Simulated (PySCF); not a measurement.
Species: C8H8F2O.
Numbering: `[CH2:1]=[C:2]([CH3:3])[C@@:4]1([F:5])[CH2:6][C:7](=[O:8])[CH:9]=[C:10]1[F:11]` (hydrogens: H12, H13 on C1; H14, H15, H16 on C3; H17, H18 on C6; H19 on C9)

A GFN2-xTB structure was refined with PBE0-D3(BJ)/def2-SVP geometry optimisation, gas phase in PySCF. Its GFN2-xTB values:

```
  coordinate  GFN2-xTB
       C1=C2   1.322 Å
      C1–H12   1.076 Å
      C1–H13   1.076 Å
       C2–C4   1.518 Å
      C3–H14   1.089 Å
       C4–F5   1.386 Å
       C4–C6   1.537 Å
      C4–C10   1.514 Å
       C6–C7   1.523 Å
      C6–H17   1.089 Å
      C6–H18   1.092 Å
       C7=O8   1.202 Å
       C7–C9   1.472 Å
      C9=C10   1.331 Å
      C9–H19   1.074 Å
     C10–F11   1.326 Å
    C1–C2–C4    121.2°
    C2–C4–C6    113.1°
    C3–C2–C4    114.9°
   C4–C10–C9    114.1°
  C4–C10–F11    119.5°
   F5–C4–C10    109.5°
    C6–C7–C9    107.0°
   C7–C9–C10    109.5°
 C1–C2–C4–F5      -13°
 C2–C4–C6–C7      110°
C2–C4–C10–C9     -114°
 C4–C6–C7–O8     -169°
```

Problem. How do these coordinates change at the PBE0-D3(BJ)/def2-SVP level?

Solution. 
```csv
coordinate,PBE0-D3(BJ)/def2-SVP (Å or °),change
C1–H13,1.093,+0.017
C10–F11,1.310,-0.016
C1–H12,1.091,+0.015
C9–H19,1.089,+0.015
C3–H14,1.102,+0.013
C1=C2,1.334,+0.012
C6–H17,1.098,+0.009
C6–H18,1.100,+0.008
C9=C10,1.338,+0.007
C4–F5,1.380,-0.006
C4–C6,1.533,-0.004
C6–C7,1.527,+0.004
C7–C9,1.475,+0.003
C2–C4,1.515,-0.003
C7=O8,1.204,+0.002
C4–C10,1.512,-0.002
F5–C4–C10,108.0,-1.5
C4–C10–F11,118.0,-1.5
C3–C2–C4,116.3,+1.4
C7–C9–C10,108.3,-1.2
C2–C4–C6,114.3,+1.2
C1–C2–C4,120.0,-1.2
C4–C10–C9,115.1,+1.0
C6–C7–C9,107.7,+0.7
C1–C2–C4–F5,-5,+8
C4–C6–C7–O8,-173,-4
C2–C4–C6–C7,113,+3
C2–C4–C10–C9,-117,-3
```

The energy falls by 6.7 kJ/mol over 11 energy and gradient evaluations, the largest force component goes from 0.0120 to 3.8e-04 Eh/bohr, and the atoms move by 0.170 Å rms after alignment. Among the bonds, C10–F11 and C1–H13 change most and about equally (-0.016 to +0.017 Å). Bonds longer at the end by more than 0.005 Å: 10 of 19; shorter: 2. Among the dihedrals that turn most is C1–C2–C4–C10, from -135° to -125°. Rotational constants go from 1560, 932.4, 845.2 to 1608, 918.5, 834.3 MHz.

The run used 194 basis functions and 78 SCF cycles in all.

Not checked by PBE0-D3(BJ)/def2-SVP frequencies. The numbers are those of one conformer.

Timing: the PBE0-D3(BJ)/def2-SVP geometry optimisation behind this (19 atoms in its input) needed 5 min of wall time on one thread (processor not recorded).
